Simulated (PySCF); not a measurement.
C2H9AsIn (SMILES [CH3][In]([CH3])<-[AsH3]), doublet, geometry from GFN2-xTB (such geometries of metal compounds can be far from the true shape) (the spin is typed, not shown lowest) (all electrons, no relativity).

Here is a job for PySCF.
```python
from pyscf import gto, scf, dft

mol = gto.Mole()
mol.atom = '''
    In    0.465815    0.632368    0.834164
    C     1.432206    1.909148   -0.926994
    H     2.511759    1.800166   -0.998921
    H     1.173884    2.953828   -0.766376
    H     0.959875    1.548186   -1.840371
    C    -1.795812    1.062607    1.437404
    H    -2.380621    0.165738    1.236973
    H    -2.119426    1.868714    0.781729
    H    -1.914424    1.358995    2.476849
    As   -0.555110   -1.558733   -1.248882
    H    -0.599480   -2.480421   -0.067441
    H     0.904863   -1.856220   -1.403408
    H    -0.861100   -2.737350   -2.142429
'''
mol.basis = 'sto-3g'
mol.charge = 0
mol.spin = 1
mol.verbose = 4
mol.build()

mf = dft.UKS(mol)
mf.xc = 'pbe0'
mf.kernel()
```

Q: What does this run give for the total energy, number of basis functions, dipole moment, Mulliken (on the basis functions themselves) charges in atom order, nuclear repulsion energy?

A: 
```
Item                                                                                                                                                                                         Value
------------------------------------------------------------------  ------------------------------------------------------------------------------------------------------------------------------
total energy                                                                                                                                                                         -7975.4559 Eh
number of basis functions                                                                                                                                                                       64
dipole moment                                                                                                                                                                               2.65 D
Mulliken (on the basis functions themselves) charges in atom order  In1 0.38, C2 -0.37, H3 0.05, H4 0.05, H5 0.05, C6 -0.37, H7 0.05, H8 0.05, H9 0.05, As10 0.20, H11 -0.05, H12 -0.05, H13 -0.04
nuclear repulsion energy                                                                                                                                                               621.5093 Eh
```

These values belong to the state on which the SCF converged, which isn't shown to be the lowest.
